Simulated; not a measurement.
Values are calculated unless marked as measured or tabulated.
Q: The nobelium ion No66+, 36 electrons, occupied as [Kr] (the NIST ground configuration). Level of theory: scalar-relativistic Kohn-Sham, PBE, spin-polarised, spherical densities, finite nucleus; Fermi nuclear charge, rms radius 5.9 fm (estimated from 0.836 A^(1/3) + 0.57 fm) (a radial shooting solver on a logarithmic mesh with Libxc functionals). Some entries of the table are withheld. Estimate them.

orbital,occ.,eigenvalue (eV),<r> (bohr),<r^2> (bohr^2)
1s,2,-154100.8,0.01161,0.0001927
2s,2,-33358.06,0.04865,0.002831
2p,6,-27402.78,0.04684,0.002697
3s,2,(1),0.1245,0.01775
3p,6,-9950.388,0.1303,0.01971
3d,10,-8799.828,(2),0.01637
4s,2,-5556.605,0.2482,0.06939
4p,6,-4953.165,0.2636,0.07878

A: 
(1) 3s eigenvalue (eV): -11586.75
(2) 3d <r> (bohr): 0.1187

Time and hardware: the run behind this needed 0.18 s (wall time) on one thread (processor not recorded).
